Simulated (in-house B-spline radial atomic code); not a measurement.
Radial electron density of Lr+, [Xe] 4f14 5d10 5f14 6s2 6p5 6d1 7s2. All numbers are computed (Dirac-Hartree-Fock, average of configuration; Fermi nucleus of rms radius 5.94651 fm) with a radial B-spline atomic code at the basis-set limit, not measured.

Columns: r (bohr), 4πr²n(r) (electrons per bohr), bar.

```
0.000194     5.06 #
0.000245    7.121 ##
 0.00031    9.912 ##
0.000391    13.57 ###
0.000494    18.42 ####
0.000624    24.75 #####
0.000788     32.9 #######
0.000995    43.21 #########
 0.00126     56.2 ############
 0.00159    71.66 ###############
   0.002    89.41 ###################
 0.00253    109.6 ########################
  0.0032    130.4 ############################
 0.00404    149.5 ################################
  0.0051    164.4 ####################################
 0.00644    171.9 #####################################
 0.00813    170.4 #####################################
  0.0103    161.3 ###################################
   0.013    150.8 #################################
  0.0164    148.4 ################################
  0.0207      161 ###################################
  0.0261    185.1 ########################################
   0.033    203.7 ############################################
  0.0417    198.4 ###########################################
  0.0526    175.9 ######################################
  0.0664    168.7 ####################################
  0.0839    191.5 #########################################
   0.106    203.3 ############################################
   0.134    168.8 ####################################
   0.169    135.7 #############################
   0.213    148.1 ################################
    0.27    148.8 ################################
    0.34      100 ######################
    0.43    60.74 #############
   0.543    57.06 ############
   0.686    51.75 ###########
   0.866    36.22 ########
    1.09     22.7 #####
    1.38    12.86 ###
    1.74    6.302 #
     2.2    2.887 #
    2.78    1.565 
    3.51   0.8835 
    4.44   0.3703 
     5.6  0.09624 
    7.07  0.01321 
    8.93 0.0008145 
    11.3 1.788e-05
```

On this grid the curve has 4 maxima, near 0.00644, 0.033, 0.106, 0.27 bohr.

The 6p1/2 radial function P(r) = rR(r), positive near the nucleus, with its small component Q(r) (sign convention: Q ≈ (P' + κP/r)/2c):

```json
{"r (bohr)": "0.000194", "P": "0.005314", "Q": "0.0138"}
{"r (bohr)": "0.00031", "P": "0.008392", "Q": "0.01906"}
{"r (bohr)": "0.000494", "P": "0.0125", "Q": "0.02584"}
{"r (bohr)": "0.000788", "P": "0.01831", "Q": "0.03455"}
{"r (bohr)": "0.00126", "P": "0.02695", "Q": "0.04543"}
{"r (bohr)": "0.002", "P": "0.03993", "Q": "0.05798"}
{"r (bohr)": "0.0032", "P": "0.06048", "Q": "0.0713"}
{"r (bohr)": "0.0051", "P": "0.09181", "Q": "0.08178"}
{"r (bohr)": "0.00813", "P": "0.1363", "Q": "0.08318"}
{"r (bohr)": "0.013", "P": "0.1867", "Q": "0.06641"}
{"r (bohr)": "0.0207", "P": "0.2062", "Q": "0.02619"}
{"r (bohr)": "0.033", "P": "0.1181", "Q": "-0.02533"}
{"r (bohr)": "0.0526", "P": "-0.1205", "Q": "-0.04721"}
{"r (bohr)": "0.0839", "P": "-0.2834", "Q": "-0.008244"}
{"r (bohr)": "0.134", "P": "0.05273", "Q": "0.03337"}
{"r (bohr)": "0.213", "P": "0.3898", "Q": "0.001844"}
{"r (bohr)": "0.34", "P": "-0.2697", "Q": "-0.02261"}
{"r (bohr)": "0.543", "P": "-0.4198", "Q": "0.008424"}
{"r (bohr)": "0.866", "P": "0.7325", "Q": "0.01192"}
{"r (bohr)": "1.38", "P": "0.9551", "Q": "-4.066e-05"}
{"r (bohr)": "2.2", "P": "0.3395", "Q": "-0.00136"}
{"r (bohr)": "3.51", "P": "0.03767", "Q": "-0.0001971"}
{"r (bohr)": "5.6", "P": "0.001348", "Q": "-6.039e-06"}
```

The calculation behind this took 3.8 s (wall time) on one thread (processor not recorded).
